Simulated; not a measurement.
Reactions of `N[SiH](F)[SiH](N)Cl`.

Calculated with an electronic-structure code (gas phase, PBE0-D4/def2-TZVP geometries, no zero-point term in ΔE). CCSD(T)/CBS is the MP2 limit (def2-TZVPP, def2-QZVPP) plus CCSD(T) − MP2 in def2-TZVPP, frozen cores. This one scheme is used for every species. def2 core potentials past Kr. For Ge, Nb outer-core shells are correlated without core-valence functions, which leaves a few kJ/mol of doubt a bond. Scalar relativity is left out up to krypton. Each species was taken in one conformer, which may not be the lowest.

(1) Order these by ΔE at CCSD(T)/CBS, lowest first. (Estimate.)
A. `N[Si@H](Cl)[Si@@H](N)F` + `[NH2][GeH2][O][SiH](N)F` → `[NH2][GeH2][O][SiH](N)Cl` + `N[Si@H](F)[Si@@H](N)F`
B. `N[Si@H](Cl)[Si@@H](N)F` + `C=CNC` → `CN[SiH](N)F` + `C=C[SiH](N)Cl`
C. `N[Si@H](Cl)[Si@@H](N)F` + `N[SiH3]` → `N[SiH](Cl)N[SiH3]` + `N[SiH2]F`
D. `N[Si@H](Cl)[Si@@H](N)F` + `C[N]=[Nb]([CH3])([NH2])[F]` → `N[Si@H](F)[Si@@H](N)F` + `C[N]=[Nb]([CH3])([NH2])[Cl]`
E. `N[Si@H](Cl)[Si@@H](N)F` + `N[SiH](O)S` → `N[SiH](F)S` + `N[Si@H](Cl)[Si@@H](N)O`
F. `N[Si@H](Cl)[Si@@H](N)F` + `N[SiH](O)O` → `N[Si@H](Cl)O[Si@@H](N)O` + `N[SiH2]F`

Largest T1 diagnostic: 0.019, for `C[N]=[Nb]([CH3])([NH2])[F]`.

Answers

(1) F (-142.7 kJ/mol), B (-130.8 kJ/mol), C (-94.0 kJ/mol), D (-43.9 kJ/mol), E (-3.6 kJ/mol), A (+12.9 kJ/mol).

Wall-clock times of runs on species here: PBE0-D4/def2-TZVP vibrational analysis (10 runs), 15 s to 3.1 min each. They ran on 2 to 4 threads of various AMD EPYC, Arm Neoverse and Intel Xeon processors (where recorded), plus one NVIDIA H100 GPU for 2 of the runs. Some shared hosts and GPUs; development build.
